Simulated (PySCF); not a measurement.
H5AlFN (SMILES N.[F][AlH2]), singlet, at a GFN2-xTB geometry (such geometries of metal compounds can be far from the true shape). Base run: PySCF with LC-WPBE/6-31G, TDDFT.

Input for PySCF:
```python
from pyscf import gto, scf, dft, tdscf

mol = gto.Mole()
mol.atom = '''
    Al   -0.412998   -0.168219    0.558134
    H     0.301967   -0.972205    1.666096
    H    -1.879210   -0.492005    0.196836
    F     0.079641    1.402559    0.340171
    N     0.568849   -0.870646   -1.129035
    H     0.215895   -0.358503   -1.935538
    H     0.472407   -1.864707   -1.310752
    H     1.559207   -0.654242   -1.030672
'''
mol.basis = '6-31g'
mol.charge = 0
mol.spin = 0
mol.verbose = 4
mol.build()

mf = dft.RKS(mol)
mf.xc = 'lc_wpbe'
mf.kernel()
td = mf.TDDFT()
td.nstates = 5
td.kernel()
td.analyze()
```

Each row names what was changed in the base input (with any setting that the change needs).

```
change                                      first excitation (eV)  oscillator strength of the first  second (eV)  core-seconds (rough)
------------------------------------------  ---------------------  --------------------------------  -----------  --------------------
base                                                         7.48                             0.006         8.45                    50
functional = hf                                               [?]                               [?]          [?]                     3
conv_tol = 1e-3                                              7.48                             0.006         8.45                    50
functional = b3lyp                                           6.32                             0.000         7.37                    30
functional = wb97x                                           7.34                             0.005         8.33                    50
nstates = 15                                                 7.48                             0.006         8.45                    50
states = triplets; response = Tamm-Dancoff                   7.11                                 -         8.18                    40
functional = camb3lyp                                        6.88                             0.002         7.76                    50
functional = pbe                                              [?]                             0.000          [?]                    20
functional = pbe0                                             [?]                               [?]          [?]                    30
```

### Question
What belongs in the gaps?

### Answer

- functional = hf, first excitation (eV): 8.35
- functional = hf, oscillator strength of the first: 0.008
- functional = hf, second (eV): 9.62
- functional = pbe, first excitation (eV): 5.59
- functional = pbe, second (eV): 6.83
- functional = pbe0, first excitation (eV): 6.59
- functional = pbe0, oscillator strength of the first: 0.001
- functional = pbe0, second (eV): 7.58

An iterative solver can miss low states, so a row lists the states that it found.
